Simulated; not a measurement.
`C=N[SiH2]Cl` and `O/C=N/[SiH2]Cl` differ in one atom or group.

PBE0-D4/def2-TZVP geometries, multiplicity 1. Each molecule was computed in one conformer, which needn't be the lowest.

```tsv
property	`C=N[SiH2]Cl`
HOMO energy (PBE0/def2-TZVPP) / eV	-7.59
LUMO energy (PBE0/def2-TZVPP) / eV	-1.27
LUMO energy (ωB97M-V/def2-TZVPP) / eV	0.97
HOMO–LUMO gap (ωB97M-V/def2-TZVPP) / eV	10.88
LUMO energy (B3LYP/def2-TZVPP) / eV	-1.52
HOMO–LUMO gap (B3LYP/def2-TZVPP) / eV	5.84
```

Give the same properties after the change, and the shifts. (Best estimate.)

The program gave:
| property | `O/C=N/[SiH2]Cl` | shift |
| --- | --- | --- |
| HOMO energy (PBE0/def2-TZVPP) / eV | -8.16 | -0.57 |
| LUMO energy (PBE0/def2-TZVPP) / eV | -0.40 | 0.87 |
| LUMO energy (ωB97M-V/def2-TZVPP) / eV | 1.84 | 0.87 |
| HOMO–LUMO gap (ωB97M-V/def2-TZVPP) / eV | 12.32 | 1.44 |
| LUMO energy (B3LYP/def2-TZVPP) / eV | -0.66 | 0.86 |
| HOMO–LUMO gap (B3LYP/def2-TZVPP) / eV | 7.26 | 1.42 |

With PBE0 the HOMO falls by 0.57 eV and the LUMO rises by 0.87 eV, so the gap widens by about 1.44 eV. PBE moves the HOMO by -0.54 eV and ωB97M-V by -0.58 eV.

B3LYP here is the variant with VWN-RPA as its local correlation; programs differ in this.

Positive LUMOs are unbound, so they and the gaps depend on the basis.

Wall-clock times of runs on species here (8 to 9 atoms): PBE0-D4/def2-TZVPP single point (2 runs), 2.3 to 3.5 s each on 2 to 4 threads; PBE0-D4/def2-TZVP vibrational analysis, 2 min on 2 threads. They ran on Arm Neoverse V1 or Intel Xeon Platinum 8375C. The hosts were shared with other jobs. The program was a development build.
